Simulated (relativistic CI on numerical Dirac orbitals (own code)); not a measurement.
# Calculated levels, Cn LVI

Method of calculation: Dirac-Coulomb-Breit CI, KLI orbitals optimised for each configuration, QED by a radiative potential, unscaled Slater integrals (own radial code, finite nucleus).

Configuration list (outside the closed core [Ar] 3d10): 4s2 4p6 4d10 4f11, 4s2 4p6 4d9 4f12, 4s2 4p6 4d8 4f13, 4s2 4p6 4d10 4f10 5s, 4s2 4p6 4d10 4f9 5s2, 4s2 4p5 4d10 4f12, 4s2 4p6 4d10 4f10 5p, 4s2 4p6 4d10 4f9 5s 5p, 4s2 4p6 4d9 4f11 5s, 4s2 4p6 4d10 4f10 5d, 4s2 4p4 4d10 4f13, 4s2 4p6 4d9 4f10 5s2, 4s 4p6 4d10 4f12, 4s2 4p6 4d10 4f9 5p2, 4s2 4p5 4d9 4f13, 4s2 4p6 4d10 4f10 6s, 4p6 4d10 4f13, 4s 4p6 4d9 4f13, 4s 4p5 4d10 4f13, 4s 4p6 4d10 4f11 5s, 4p6 4d10 4f12 5s, 4p6 4d10 4f12 5p, 4p6 4d10 4f11 5s2. Levels of other configurations are missing.

The lowest level is 4s2 4p6 4d10 4f11 4I°_15/2, with 74 % of that term; Hund's rules for 4s2 4p6 4d10 4f11 give 4I° with J = 15/2, in agreement.

```csv
No.,Configuration,Term,J,E (10³ cm⁻¹),%,Landé g,Lifetime (s)
1,4s2 4p6 4d10 4f11,4I°,15/2,0.0,74,1.153,
2,4s2 4p6 4d10 4f11,2G°,9/2,47.7,47,1.138,
3,4s2 4p6 4d10 4f11,2H°,11/2,69.3,50,1.134,7.42e-01
4,4s2 4p6 4d10 4f11,2P°,3/2,79.4,39,1.161,
5,4s2 4p6 4d10 4f11,2D°,5/2,142.9,59,1.149,1.85e-02
6,4s2 4p6 4d10 4f11,2F°,7/2,178.2,51,1.144,5.61e-02
7,4s2 4p6 4d10 4f11,4I°,13/2,298.8,91,1.084,1.19e-06
8,4s2 4p6 4d10 4f11,2H°,9/2,345.0,40,1.038,1.79e-06
9,4s2 4p6 4d10 4f11,2H°,11/2,357.3,38,1.119,3.82e-06
10,4s2 4p6 4d10 4f11,4F°,7/2,362.0,62,1.100,1.60e-06
11,4s2 4p6 4d10 4f11,2K°,15/2,368.0,52,1.059,2.80e-06
12,4s2 4p6 4d10 4f11,4S°,3/2,370.4,48,1.318,1.89e-06
13,4s2 4p6 4d10 4f11,4G°,9/2,393.2,69,1.153,1.61e-06
14,4s2 4p6 4d10 4f11,2D°,5/2,399.6,54,1.151,3.80e-06
15,4s2 4p6 4d10 4f11,2P°,1/2,414.9,77,0.499,2.97e-06
16,4s2 4p6 4d10 4f11,2I°,13/2,421.4,70,1.025,1.67e-05
17,4s2 4p6 4d10 4f11,2I°,11/2,429.2,46,1.028,4.38e-06
18,4s2 4p6 4d10 4f11,2L°,17/2,437.5,100,1.049,4.68e-05
19,4s2 4p6 4d10 4f11,4D°,3/2,441.5,43,0.984,1.71e-06
20,4s2 4p6 4d10 4f11,2F°,5/2,448.5,36,0.898,1.79e-06
21,4s2 4p6 4d10 4f11,4D°,7/2,448.5,65,1.285,2.75e-06
22,4s2 4p6 4d10 4f11,2H°,9/2,494.4,58,0.982,1.06e-05
23,4s2 4p6 4d10 4f11,2G°,7/2,545.1,77,0.947,6.58e-06
24,4s2 4p6 4d10 4f11,4I°,11/2,623.1,71,0.997,7.17e-07
25,4s2 4p6 4d10 4f11,2F°,5/2,645.3,90,0.858,4.06e-06
26,4s2 4p6 4d10 4f11,4I°,9/2,655.0,42,0.970,1.02e-06
27,4s2 4p6 4d10 4f11,4F°,5/2,693.0,50,1.014,9.34e-07
28,4s2 4p6 4d10 4f11,4F°,3/2,696.0,33,1.142,9.49e-07
29,4s2 4p6 4d10 4f11,2G°,7/2,697.7,51,0.959,1.35e-06
30,4s2 4p6 4d10 4f11,2K°,13/2,700.5,63,0.979,1.58e-06
31,4s2 4p6 4d10 4f11,2L°,15/2,735.4,74,0.966,1.57e-06
32,4s2 4p6 4d10 4f11,2F°,7/2,746.7,43,1.098,7.32e-07
33,4s2 4p6 4d10 4f11,2D°,3/2,749.2,40,0.999,1.25e-06
34,4s2 4p6 4d10 4f11,4D°,5/2,753.1,39,1.076,9.33e-07
35,4s2 4p6 4d10 4f11,4D°,1/2,754.9,77,0.142,1.13e-06
36,4s2 4p6 4d10 4f11,2H°,11/2,760.1,48,1.015,1.54e-06
37,4s2 4p6 4d10 4f11,2G°,9/2,814.5,63,1.043,1.49e-06
38,4s2 4p6 4d10 4f11,2F°,7/2,948.5,78,1.112,1.15e-06
39,4s2 4p6 4d10 4f11,2H°,9/2,967.7,46,0.879,6.47e-07
40,4s2 4p6 4d10 4f11,2D°,3/2,1046.7,54,0.870,6.23e-07
41,4s2 4p6 4d10 4f11,2F°,5/2,1106.5,57,0.868,5.34e-07
42,4s2 4p6 4d10 4f10 5s,6I,17/2,3838.9,49,1.211,9.97e-07
43,4s2 4p6 4d10 4f10 5s,4I,15/2,3866.1,37,1.107,3.49e-07
44,4s2 4p6 4d10 4f10 5s,4G,11/2,3914.4,48,1.238,2.84e-07
45,4s2 4p6 4d10 4f10 5s,2D,5/2,3929.8,28,1.341,1.47e-07
46,4s2 4p6 4d10 4f10 5s,2G,9/2,3931.8,32,1.074,1.06e-07
47,4s2 4p6 4d10 4f10 5s,2D,3/2,3937.9,37,0.980,1.88e-07
48,4s2 4p6 4d10 4f10 5s,4H,13/2,3963.5,47,1.225,1.60e-07
49,4s2 4p6 4d10 4f10 5s,4F,9/2,3983.6,52,1.271,1.40e-07
50,4s2 4p6 4d10 4f10 5s,2H,11/2,3983.9,32,1.087,8.98e-08
51,4s2 4p6 4d10 4f10 5s,4F,9/2,3992.1,38,1.232,1.43e-07
52,4s2 4p6 4d10 4f10 5s,2F,7/2,3998.8,32,1.065,1.25e-07
53,4s2 4p6 4d10 4f10 5s,2F,7/2,4004.2,28,1.032,7.07e-08
54,4s2 4p6 4d10 4f10 5s,2D,5/2,4053.5,30,1.337,1.47e-08
55,4s2 4p6 4d10 4f10 5s,2D,3/2,4061.1,36,0.958,2.92e-08
56,4s2 4p6 4d9 4f12,4K,17/2,4065.9,95,1.161,4.82e-12
57,4s2 4p6 4d9 4f12,4G,11/2,4067.4,45,1.150,1.22e-12
58,4s2 4p6 4d9 4f12,4H,13/2,4087.4,60,1.156,2.45e-12
59,4s2 4p6 4d9 4f12,2D,5/2,4132.8,44,1.110,5.91e-13
60,4s2 4p6 4d9 4f12,4I,15/2,4140.8,75,1.155,3.48e-13
61,4s2 4p6 4d10 4f10 5s,6I,15/2,4144.1,64,1.179,1.35e-10
62,4s2 4p6 4d10 4f10 5s,4I,13/2,4161.4,39,1.067,4.26e-07
63,4s2 4p6 4d10 4f10 5s,4P,1/2,4163.8,40,2.110,6.20e-09
64,4s2 4p6 4d9 4f12,2G,9/2,4171.6,58,1.136,1.37e-12
65,4s2 4p6 4d10 4f10 5s,6I,17/2,4177.8,39,1.145,2.57e-07
66,4s2 4p6 4d9 4f12,2F,7/2,4181.5,63,1.123,7.94e-13
67,4s2 4p6 4d10 4f10 5s,4I,15/2,4196.1,38,1.040,2.40e-08
68,4s2 4p6 4d10 4f10 5s,6F,11/2,4210.7,42,1.234,1.06e-08
69,4s2 4p6 4d10 4f10 5s,6G,13/2,4217.2,37,1.240,1.92e-07
70,4s2 4p6 4d10 4f10 5s,6F,9/2,4218.7,28,1.164,4.60e-08
```

Energies count from the lowest computed level; ° marks odd parity; lifetimes are radiative, by E1, M1, E2, M2 decay to levels of this space only; some are left blank where a channel outside the calculation adds to the decay or the decay crosses a small, uncertain gap.

The mean weight of the leading LS term, summed over parents, in these 70 levels is 52 %, and that of the leading jj configuration (from the same eigenvectors) 98 %, so jj coupling describes them better and the LS labels are nominal.

At this charge energies of transitions that change n are usually good to better than 1 %, and those within a shell (Δn = 0) to a few per cent.

LS names give the leading component of a level, which can be under half, so a name can repeat, a term be missing and a line seem to break the LS rules.

The calculation behind this needed 20 s (wall time) on one thread (processor not recorded).
